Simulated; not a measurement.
Results of a calculation; reference values are marked as such.
Q: The mean radii <r> (bohr) of the occupied orbitals of an atom or ion are listed with their occupations. Level of theory: Dirac Kohn-Sham, LDA (Slater exchange, Perdew-Wang correlation), spin-unpolarised, spherical densities, finite nucleus; Fermi nuclear charge, rms radius of each element as measured or else 0.836 A^(1/3) + 0.57 fm (a radial shooting solver on a logarithmic mesh with Libxc functionals).

| orbital | occ. | <r> |
|---|---|---|
| 1s1/2 | 2 | 0.01506 |
| 2s1/2 | 2 | 0.06257 |
| 2p1/2 | 2 | 0.05104 |
| 2p3/2 | 4 | 0.06046 |
| 3s1/2 | 2 | 0.1627 |
| 3p1/2 | 2 | 0.1533 |
| 3p3/2 | 4 | 0.1704 |
| 3d3/2 | 4 | 0.1475 |
| 3d5/2 | 6 | 0.1527 |
| 4s1/2 | 2 | 0.3568 |
| 4p1/2 | 2 | 0.3564 |
| 4p3/2 | 4 | 0.3919 |
| 4d3/2 | 4 | 0.3926 |
| 4d5/2 | 6 | 0.4036 |
| 4f5/2 | 6 | 0.4044 |
| 4f7/2 | 8 | 0.4102 |
| 5s1/2 | 2 | 0.7692 |
| 5p1/2 | 2 | 0.8107 |
| 5p3/2 | 4 | 0.8956 |
| 5d3/2 | 4 | 1.057 |
| 5d5/2 | 6 | 1.092 |
| 6s1/2 | 2 | 1.839 |
| 6p1/2 | 2 | 2.149 |
| 6p3/2 | 3 | 2.440 |

Name the element and its charge. Open shells, if any, fill j = l - 1/2 first.

A: Z = 86, radon, charge +1: Rn+ in [Hg] 6p5. The 1s radius gives Z: for a bare nucleus <r> = (2 gamma + 1)/(2Z) with gamma = sqrt(1 - (Z/c)^2), 0.01487 bohr for Z = 86, and screening makes it slightly larger (0.01506 here). The occupations add up to 85, and the charge is Z minus that.

Time and hardware: the calculation behind this took 0.22 s of wall time on one thread (processor not recorded).
